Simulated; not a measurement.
The numbers below are computed, except where a source is named.
U XIV, 79 electrons, occupied as [Xe] 4f14 5d10 6s1. Code: a radial shooting solver on a logarithmic mesh with Libxc functionals. Model: scalar-relativistic Kohn-Sham, BLYP, spin-polarised, spherical densities, finite nucleus; open shells are filled with parallel spins first (spin-orbit coupling, left out, can overturn this in heavy ions); Fermi nuclear charge, rms radius 5.8571 fm.

Normalised radial functions P(r) = r R(r), r in bohr:

r	5s up	6s up	6s down
0.0006317	0.1104	0.0588	0.0588
0.0008425	0.1337	0.0712	0.0712
0.001115	0.1596	0.0850	0.0849
0.001487	0.1892	0.1007	0.1007
0.001983	0.2207	0.1175	0.1175
0.002624	0.2509	0.1335	0.1335
0.0035	0.2773	0.1476	0.1476
0.004668	0.2925	0.1557	0.1556
0.006225	0.2868	0.1526	0.1525
0.008237	0.2494	0.1326	0.1326
0.01099	0.1657	0.0880	0.0880
0.01465	0.0290	0.0151	0.0151
0.01939	-0.1462	-0.0782	-0.0781
0.02586	-0.3303	-0.1761	-0.1760
0.03449	-0.4378	-0.2328	-0.2327
0.046	-0.3634	-0.1920	-0.1920
0.06086	-0.0617	-0.0301	-0.0301
0.08118	0.3790	0.2043	0.2043
0.1083	0.6234	0.3293	0.3292
0.1433	0.3346	0.1650	0.1649
0.1911	-0.4166	-0.2387	-0.2387
0.2548	-0.8864	-0.4559	-0.4557
0.3399	-0.3609	-0.1054	-0.1050
0.4497	0.7821	0.4986	0.4987
0.5998	1.4903	0.5900	0.5888
0.8	1.2098	-0.1453	-0.1477
1.059	0.5517	-0.9458	-0.9459
1.412	0.1318	-1.0380	-1.0350
1.883	0.0147	-0.5354	-0.5388
2.511	0.0006	-0.1292	-0.1325
3.323	0.0000	-0.0133	-0.0139
4.432	0.0000	-0.0004	-0.0004

5s up: eigenvalue -510.25 eV, 4 radial nodes at r = 0.0154, 0.0635, 0.164, 0.373 bohr, <r> = 0.662 bohr, 90 % of the charge inside 0.932 bohr. 6s up: eigenvalue -223.84 eV, 5 radial nodes at r = 0.0154, 0.0633, 0.162, 0.357, 0.765 bohr, <r> = 1.29 bohr, 90 % of the charge inside 1.79 bohr. 6s down (empty): eigenvalue -222.39 eV, 5 radial nodes at r = 0.0154, 0.0633, 0.162, 0.357, 0.765 bohr, <r> = 1.29 bohr, 90 % of the charge inside 1.79 bohr.

The run behind this needed 0.33 s of wall time on one thread (processor not recorded).
